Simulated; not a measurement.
Program: an electronic-structure code.

Input file:

```yaml
accuracy: low
crystal:
  lattice:
    - [5.048742, 0.0, 0.0]
    - [0.0, 10.097485, 0.0]
    - [0.0, 0.0, 19.1647]
  atoms:
    - { symbol: H, position: [0.4277868, 0.0, 0.0521793] }
    - { symbol: H, position: [0.0722132, 0.0, 0.0521793] }
    - { symbol: H, position: [0.9277868, 0.0, 0.0521793] }
    - { symbol: H, position: [0.5722132, 0.0, 0.0521793] }
    - { symbol: H, position: [0.4277868, 0.25, 0.0521793] }
    - { symbol: H, position: [0.0722132, 0.25, 0.0521793] }
    - { symbol: H, position: [0.9277868, 0.25, 0.0521793] }
    - { symbol: H, position: [0.5722132, 0.25, 0.0521793] }
    - { symbol: H, position: [0.4277868, 0.5, 0.0521793] }
    - { symbol: H, position: [0.0722132, 0.5, 0.0521793] }
    - { symbol: H, position: [0.9277868, 0.5, 0.0521793] }
    - { symbol: H, position: [0.5722132, 0.5, 0.0521793] }
    - { symbol: H, position: [0.4277868, 0.75, 0.0521793] }
    - { symbol: H, position: [0.0722132, 0.75, 0.0521793] }
    - { symbol: H, position: [0.9277868, 0.75, 0.0521793] }
    - { symbol: H, position: [0.5722132, 0.75, 0.0521793] }
    - { symbol: C, position: [0.25, 0.0, 0.0852974] }
    - { symbol: C, position: [0.75, 0.0, 0.0852974] }
    - { symbol: C, position: [0.25, 0.25, 0.0852974] }
    - { symbol: C, position: [0.75, 0.25, 0.0852974] }
    - { symbol: C, position: [0.25, 0.5, 0.0852974] }
    - { symbol: C, position: [0.75, 0.5, 0.0852974] }
    - { symbol: C, position: [0.25, 0.75, 0.0852974] }
    - { symbol: C, position: [0.75, 0.75, 0.0852974] }
    - { symbol: C, position: [0.25, 0.125, 0.1318674] }
    - { symbol: C, position: [0.75, 0.125, 0.1318674] }
    - { symbol: C, position: [0.25, 0.375, 0.1318674] }
    - { symbol: C, position: [0.75, 0.375, 0.1318674] }
    - { symbol: C, position: [0.25, 0.625, 0.1318674] }
    - { symbol: C, position: [0.75, 0.625, 0.1318674] }
    - { symbol: C, position: [0.25, 0.875, 0.1318674] }
    - { symbol: C, position: [0.75, 0.875, 0.1318674] }
    - { symbol: C, position: [0.0, 0.125, 0.1784374] }
    - { symbol: C, position: [0.5, 0.125, 0.1784374] }
    - { symbol: C, position: [0.0, 0.375, 0.1784374] }
    - { symbol: C, position: [0.5, 0.375, 0.1784374] }
    - { symbol: C, position: [0.0, 0.625, 0.1784374] }
    - { symbol: C, position: [0.5, 0.625, 0.1784374] }
    - { symbol: C, position: [0.0, 0.875, 0.1784374] }
    - { symbol: C, position: [0.5, 0.875, 0.1784374] }
    - { symbol: C, position: [0.0, 0.0, 0.2250074] }
    - { symbol: C, position: [0.5, 0.0, 0.2250074] }
    - { symbol: C, position: [0.0, 0.25, 0.2250074] }
    - { symbol: C, position: [0.5, 0.25, 0.2250074] }
    - { symbol: C, position: [0.0, 0.5, 0.2250074] }
    - { symbol: C, position: [0.5, 0.5, 0.2250074] }
    - { symbol: C, position: [0.0, 0.75, 0.2250074] }
    - { symbol: C, position: [0.5, 0.75, 0.2250074] }
    - { symbol: C, position: [0.25, 0.0484534, 0.2694903] }
    - { symbol: C, position: [0.75, 0.0484534, 0.2694903] }
    - { symbol: C, position: [0.25, 0.2015466, 0.2507057] }
    - { symbol: C, position: [0.75, 0.2015466, 0.2507057] }
    - { symbol: C, position: [0.25, 0.5484534, 0.2694903] }
    - { symbol: C, position: [0.75, 0.5484534, 0.2694903] }
    - { symbol: C, position: [0.25, 0.7015466, 0.2507057] }
    - { symbol: C, position: [0.75, 0.7015466, 0.2507057] }
    - { symbol: C, position: [-0.004982, 0.8830975, 0.3758643], spin: 1.0 }
    - { symbol: H, position: [0.1534875, 0.9473392, 0.3946488] }
    - { symbol: H, position: [-0.1960057, 0.9191298, 0.3946488] }
    - { symbol: H, position: [0.0260335, 0.7821998, 0.3946488] }
magnetization:
  spin_polarized: true
basis:
  ecutwfc: 420.0
kpoints:
  mp_grid: { grid: [2, 1, 1] }
hamiltonian:
  xc: pbe
  pseudopotentials: { kind: paw, paw: { folder: soft_1 } }
scf:
  occupations: { method: fermi_dirac, width: 0.02 }
  lower_state_search: "off"
  max_iter: 55
md:
  timestep: 0.5
  n_steps: 25
  ensemble: nve
  initial_velocities: zero
  seed: 550603
  initial_site_velocities:
    - { site: 56, velocity: [0.00775, 0.0, -0.021292] }
    - { site: 57, velocity: [0.00775, 0.0, -0.021292] }
    - { site: 58, velocity: [0.00775, 0.0, -0.021292] }
    - { site: 59, velocity: [0.00775, 0.0, -0.021292] }
  constraints:
    - { sites: [0, 1, 2, 3, 4, 5, 6, 7, 8, 9, 10, 11, 12, 13, 14, 15, 16, 17, 18, 19, 20, 21, 22, 23, 24, 25, 26, 27, 28, 29, 30, 31] }
  temperature_schedule: [{ n_steps: 10, end_temperature: 100.0 }]
```

Command:

```bash
$ dft run input.yaml --threads 2 --pin off --max-ram 5120MiB --backend cpu --events-out ev --progress --plain --runs-dir out
```

Task: What does the program answer?

Result: The input was rejected before any iteration.

```
Error: invalid value for `md.temperature_schedule`: only applies to ensemble: nvt_langevin, nvt_nose_hoover or npt_langevin, whose set-point it moves — drop it or switch ensemble
```

Time and hardware: a run of the PBE dynamics calculation behind this (60 atoms in its input) lasted 0.05 s of wall time on 2 threads of Arm Neoverse V1, with a peak memory of 0.057 GiB. The host was shared, and the program was a development build.
